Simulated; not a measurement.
The geometry has D3d symmetry (within 0.05 Å) and had no frequency check at the DFT level, so a distortion to lower symmetry isn't ruled out.

Species: Ge14H20 nanodot (charge 0, multiplicity 1).

All values below come from PBE-D3(BJ)/def2-SVP. No frequencies were computed at this level.

Input:
```yaml
crystal:
  periodic: [false, false, false]
  atoms:
    - { symbol: Ge, position_ang: [-2.125515, 0.666527, 0.666472] }
    - { symbol: Ge, position_ang: [-0.667319, -0.667532, 2.124893] }
    - { symbol: Ge, position_ang: [-0.666586, 2.125652, -0.666168] }
    - { symbol: Ge, position_ang: [0.666583, -2.12566, 0.666165] }
    - { symbol: Ge, position_ang: [0.667316, 0.66753, -2.124901] }
    - { symbol: Ge, position_ang: [2.125507, -0.666529, -0.666475] }
    - { symbol: Ge, position_ang: [-3.51729, -0.740439, -0.742294] }
    - { symbol: Ge, position_ang: [-2.154516, -2.15441, -2.156628] }
    - { symbol: Ge, position_ang: [-0.740431, -3.517181, -0.742453] }
    - { symbol: Ge, position_ang: [-0.739664, -0.739477, -3.518177] }
    - { symbol: Ge, position_ang: [0.739666, 0.739479, 3.518177] }
    - { symbol: Ge, position_ang: [0.740432, 3.51718, 0.742455] }
    - { symbol: Ge, position_ang: [2.154514, 2.154409, 2.156626] }
    - { symbol: Ge, position_ang: [3.51729, 0.740441, 0.742296] }
    - { symbol: H, position_ang: [-3.024355, 1.546459, 1.546446] }
    - { symbol: H, position_ang: [-1.547755, -1.548051, 3.022762] }
    - { symbol: H, position_ang: [-1.546657, 3.024439, -1.546053] }
    - { symbol: H, position_ang: [1.54666, -3.024435, 1.546057] }
    - { symbol: H, position_ang: [1.547759, 1.548055, -3.022758] }
    - { symbol: H, position_ang: [3.024359, -1.546456, -1.546442] }
    - { symbol: H, position_ang: [-4.470106, 0.112375, -1.563213] }
    - { symbol: H, position_ang: [-4.471146, -1.561595, 0.109125] }
    - { symbol: H, position_ang: [-3.038439, -3.0382, -3.041718] }
    - { symbol: H, position_ang: [0.112201, -4.470004, -1.563549] }
    - { symbol: H, position_ang: [-1.561554, -4.47112, 0.108902] }
    - { symbol: H, position_ang: [0.112816, -1.55988, -4.47182] }
    - { symbol: H, position_ang: [-1.560029, 0.112948, -4.471899] }
    - { symbol: H, position_ang: [-0.112815, 1.559878, 4.471822] }
    - { symbol: H, position_ang: [1.560028, -0.112947, 4.4719] }
    - { symbol: H, position_ang: [-0.1122, 4.470006, 1.563548] }
    - { symbol: H, position_ang: [1.561553, 4.471122, -0.108901] }
    - { symbol: H, position_ang: [3.038438, 3.038198, 3.041717] }
    - { symbol: H, position_ang: [4.470108, -0.112374, 1.563212] }
    - { symbol: H, position_ang: [4.471148, 1.561593, -0.109125] }
basis:
  gaussian: { orbitals: def2-svp }
hamiltonian:
  xc: pbe
  dispersion: d3bj
relax:
  max_steps: 150
  f_tol: 0.02
scf:
  lower_state_search: "off"
```

Output:

```
Functional definition: PBE
these checks for a lower state are left out or cut short: stability, starts, cluster_reference, orbital_swaps, neighbouring_geometries, increment
6074 factors; their error is unknown
mean field evaluation 1: about -791363.0456 eV, gradient 7.2e1 eV
mean field evaluation 2: about -791361.5422 eV, gradient 8.3e1 eV
mean field evaluation 4: about -791369.1903 eV, gradient 6.0e0 eV
mean field evaluation 8: about -791369.2696 eV, gradient 3.5e-1 eV
mean field evaluation 16: about -791368.8222 eV, gradient 2.2e-4 eV
mean field -791368.82220191 eV, -29082.2678068665 hartree, gradient 7.0e-6 eV, S^2 0.000000; 0 other end points of the search recorded, 0 dependent functions left out
reference -791368.82228404 eV, -29082.2678098850 hartree; 234, 234 occupied and 314, 314 virtual orbitals, 6074 factors
relax step   1: F+E_penalty+E_count = -791370.74456857 eV  Δ(F+E_penalty+E_count) = +0.000e0 eV  max|allowed force component| = 4.647e-1 eV/Å  Δτ_max = 0.0000 Å  (17 SCF iters, accepted)
these checks for a lower state are left out or cut short: stability, starts, cluster_reference, orbital_swaps, neighbouring_geometries, increment
6074 factors; their error is unknown
mean field -791369.11765403 eV, -29082.2786645318 hartree, gradient 1.7e-6 eV, S^2 0.000000; 0 other end points of the search recorded, 0 dependent functions left out
reference -791369.11773481 eV, -29082.2786675004 hartree; 234, 234 occupied and 314, 314 virtual orbitals, 6074 factors
relax step   2: F+E_penalty+E_count = -791371.03253773 eV  Δ(F+E_penalty+E_count) = -2.880e-1 eV  max|allowed force component| = 2.147e-1 eV/Å  Δτ_max = 0.1167 Å  (19 SCF iters, accepted)
these checks for a lower state are left out or cut short: stability, starts, cluster_reference, orbital_swaps, neighbouring_geometries, increment
6074 factors; their error is unknown
mean field evaluation 32: about -791369.1757 eV, gradient 1.2e-4 eV
mean field -791369.17573385 eV, -29082.2807989259 hartree, gradient 1.4e-6 eV, S^2 0.000000; 0 other end points of the search recorded, 0 dependent functions left out
reference -791369.17581515 eV, -29082.2808019135 hartree; 234, 234 occupied and 314, 314 virtual orbitals, 6074 factors
relax step   3: F+E_penalty+E_count = -791371.08738707 eV  Δ(F+E_penalty+E_count) = -5.485e-2 eV  max|allowed force component| = 3.918e-2 eV/Å  Δτ_max = 0.0562 Å  (19 SCF iters, accepted)
these checks for a lower state are left out or cut short: stability, starts, cluster_reference, orbital_swaps, neighbouring_geometries, increment
6074 factors; their error is unknown
mean field -791369.17760140 eV, -29082.2808675571 hartree, gradient 8.2e-7 eV, S^2 0.000000; 0 other end points of the search recorded, 0 dependent functions left out
reference -791369.17768267 eV, -29082.2808705434 hartree; 234, 234 occupied and 314, 314 virtual orbitals, 6074 factors
relax step   4: F+E_penalty+E_count = -791371.08845610 eV  Δ(F+E_penalty+E_count) = -1.069e-3 eV  max|allowed force component| = 4.246e-3 eV/Å  Δτ_max = 0.0076 Å  (21 SCF iters, accepted)
Total energy: -791371.08853736 eV, -29082.3510931582 hartree
Atom 0 at    -2.123306     0.699625     0.699538 Å, force    -0.004061     0.000213     0.000149 eV/Å
Atom 1 at    -0.700811    -0.700957     2.122519 Å, force    -0.000194    -0.000280     0.004175 eV/Å
Atom 2 at    -0.699911     2.123286    -0.699456 Å, force    -0.000225     0.004246    -0.000266 eV/Å
Atom 3 at     0.699911    -2.123286     0.699456 Å, force     0.000224    -0.004245     0.000264 eV/Å
Atom 4 at     0.700811     0.700957    -2.122519 Å, force     0.000192     0.000278    -0.004174 eV/Å
Atom 5 at     2.123305    -0.699625    -0.699538 Å, force     0.004062    -0.000214    -0.000151 eV/Å
Atom 6 at    -3.540195    -0.712890    -0.714736 Å, force    -0.003726     0.000345     0.000353 eV/Å
Atom 7 at    -2.125972    -2.126250    -2.128634 Å, force    -0.000156    -0.000422    -0.000398 eV/Å
Atom 8 at    -0.712815    -3.540307    -0.714398 Å, force     0.000597    -0.003564     0.000334 eV/Å
Atom 9 at    -0.711932    -0.711309    -3.541106 Å, force     0.000604     0.000327    -0.003553 eV/Å
Atom 10 at     0.711933     0.711309     3.541105 Å, force    -0.000605    -0.000327     0.003555 eV/Å
Atom 11 at     0.712815     3.540307     0.714398 Å, force    -0.000598     0.003566    -0.000335 eV/Å
Atom 12 at     2.125972     2.126250     2.128634 Å, force     0.000156     0.000421     0.000398 eV/Å
Atom 13 at     3.540195     0.712890     0.714736 Å, force     0.003728    -0.000346    -0.000353 eV/Å
Atom 14 at    -3.010287     1.608301     1.608692 Å, force    -0.001098    -0.001560    -0.001622 eV/Å
Atom 15 at    -1.610297    -1.610238     3.008553 Å, force     0.001725     0.001576     0.001011 eV/Å
Atom 16 at    -1.608836     3.010314    -1.608327 Å, force     0.001703     0.001036     0.001612 eV/Å
Atom 17 at     1.608836    -3.010314     1.608327 Å, force    -0.001702    -0.001036    -0.001611 eV/Å
Atom 18 at     1.610296     1.610238    -3.008553 Å, force    -0.001723    -0.001574    -0.001011 eV/Å
Atom 19 at     3.010287    -1.608301    -1.608693 Å, force     0.001098     0.001561     0.001624 eV/Å
Atom 20 at    -4.455751     0.177760    -1.605702 Å, force    -0.000193     0.000933     0.000163 eV/Å
Atom 21 at    -4.456662    -1.604093     0.174735 Å, force    -0.000163     0.000123     0.000929 eV/Å
Atom 22 at    -3.026944    -3.027325    -3.030717 Å, force     0.001768     0.001881     0.001867 eV/Å
Atom 23 at     0.177626    -4.456460    -1.604963 Å, force     0.000766    -0.000300     0.000295 eV/Å
Atom 24 at    -1.604393    -4.455995     0.175504 Å, force     0.000158    -0.000079     0.000966 eV/Å
Atom 25 at     0.178510    -1.601372    -4.457744 Å, force     0.000748     0.000288    -0.000311 eV/Å
Atom 26 at    -1.602981     0.179638    -4.456293 Å, force     0.000180     0.000959    -0.000107 eV/Å
Atom 27 at    -0.178509     1.601372     4.457744 Å, force    -0.000749    -0.000289     0.000311 eV/Å
Atom 28 at     1.602982    -0.179638     4.456293 Å, force    -0.000180    -0.000959     0.000107 eV/Å
Atom 29 at    -0.177626     4.456460     1.604963 Å, force    -0.000766     0.000300    -0.000295 eV/Å
Atom 30 at     1.604394     4.455995    -0.175504 Å, force    -0.000158     0.000079    -0.000966 eV/Å
Atom 31 at     3.026944     3.027326     3.030717 Å, force    -0.001768    -0.001882    -0.001867 eV/Å
Atom 32 at     4.455750    -0.177760     1.605703 Å, force     0.000193    -0.000933    -0.000163 eV/Å
Atom 33 at     4.456662     1.604093    -0.174735 Å, force     0.000164    -0.000123    -0.000929 eV/Å
Dipole moment:     0.000000     0.000000     0.000000 e Å
Checks for a lower state left out: stability, starts, cluster_reference, orbital_swaps, neighbouring_geometries, increment
```

Cost: very roughly 3 core-minutes.
